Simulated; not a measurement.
A geometry optimisation was started from the structure below. Cu2Br2, start arrangement: linear.

```xyz
4

Cu     0.0000     0.0000    -1.3200
Cu     0.0000     0.0000     1.3200
Br     0.0000     0.0000    -3.8400
Br     0.0000     0.0000     3.8400
```
Charge 0, spin multiplicity 1.

### Question
Does this structure survive relaxation with B3LYP (VWN5)-D3(BJ)/def2-TZVP, restricted, and what comes out?

### Answer
After 26 energy evaluations the energy has fallen by 18.1 kcal/mol and it ends as separated BrCu + BrCu (closest contact Cu1···Cu2 10.9 Å). Against the start: No longer counted as bonds: Cu1–Cu2 (2.64 → 10.95 Å). The end point (D∞h): no bound minimum reached, the pieces drift apart.

Final geometry:
```xyz
4

Cu     0.0000     0.0000    -5.4734
Cu     0.0000     0.0000     5.4734
Br     0.0000     0.0000    -7.6991
Br     0.0000     0.0000     7.6991
```

Another start of this set ends 51.4 kcal/mol lower at this level (planar, 4 bonds (2 Br with 2 neighbours, 2 Cu with 2 neighbours); D2h). Distances between the pieces and their soft modes are only loosely converged. Bonds are judged by distance (1.2 times the sum of covalent radii, 1.32 for bridging hydrogen, 1.5 where pieces are held stiffly; atoms across a flat four-ring of two O, N, S or halogen bridges, and doubly bridged s-block atoms, are not joined).

The first relaxation and Hessian took roughly 7 core-minutes.
